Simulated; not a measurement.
`OC#[C][GeH3]` + H₂O → `OC#CO` + GeH₄ at 400 K and 1 bar (formal hydrolysis of a C–Ge bond).

Computed with an electronic-structure code on PBE0-D4/def2-TZVP structures; ΔE is electronic, products minus reactants. CBS: MP2 limit from def2 TZ/QZ plus the TZ coupled-cluster correction, frozen cores. This one scheme is used for every species. For Ge outer-core shells are correlated without core-valence functions, which leaves a few kJ/mol of doubt a bond. Scalar relativity is left out up to krypton. One conformer a species, not always the lowest.

```json
{"species": "`OC#[C][GeH3]`", "CCSD(T)/CBS energy (Eh)": "-2229.70457", "H − E (kJ/mol)": "152.3", "S (J/(mol·K))": "369.5"}
{"species": "H₂O", "CCSD(T)/CBS energy (Eh)": "-76.37941", "H − E (kJ/mol)": "69.8", "S (J/(mol·K))": "198.6"}
{"species": "`OC#CO`", "CCSD(T)/CBS energy (Eh)": "-227.53355", "H − E (kJ/mol)": "121.6", "S (J/(mol·K))": "296.2"}
{"species": "GeH₄", "CCSD(T)/CBS energy (Eh)": "-2078.49493", "H − E (kJ/mol)": "93.6", "S (J/(mol·K))": "231.8"}
```

H − E and S are ideal-gas, rigid-rotor, harmonic terms from PBE0-D4/def2-TZVP, for one conformer and one mirror image of each species. 1 Eh = 2625.50 kJ/mol, R = 8.31446 J/(mol·K).

Problem. By hand: ΔE, ΔH, ΔS and ΔG.

Solution. ΔE = (-227.53355) + (-2078.49493) − (-2229.70457) − (-76.37941) = 0.05550 Eh = 145.7 kJ/mol. Δ(H − E) = 121.6 + 93.6 − 152.3 − 69.8 = -6.9, so ΔH = 138.8 kJ/mol. ΔS = 296.2 + 231.8 − 369.5 − 198.6 = -40.1 J/(mol·K). ΔG = 138.8 − 400 × (-40.1)/1000 = 154.8 kJ/mol.

Problem. By hand: the equilibrium constant, and the temperature at which ΔG would vanish if ΔH and ΔS stayed fixed.

Solution. log₁₀ K = −ΔG/(RT ln 10) = -20.2. ΔH and −TΔS have one sign here, so there is no such temperature.

ΔH outweighs TΔS. A doubt of 5 kJ/mol in ΔE shifts log₁₀ K by 0.7 here. Other conformers and mirror images would add mixing entropy, several J/(mol·K) or more a flexible species. Modes under 60 cm⁻¹, often nearly free rotors, make the harmonic entropy too high. These are equilibria of isolated gas molecules and say nothing of rates. Largest T1 diagnostic: 0.013 (customary marks: 0.02 for closed shells, 0.045 for open ones).

Wall-clock times of runs on species here (3 to 8 atoms): PBE0-D4/def2-TZVP relaxation (4 runs), 0.8 to 25 s each; PBE0-D4/def2-TZVP vibrational analysis (4 runs), 0.8 s to 2.1 min each. They ran on 2 threads of Arm Neoverse V1 or Arm Neoverse V2 (where recorded). Some hosts were shared, and the program was a development build.
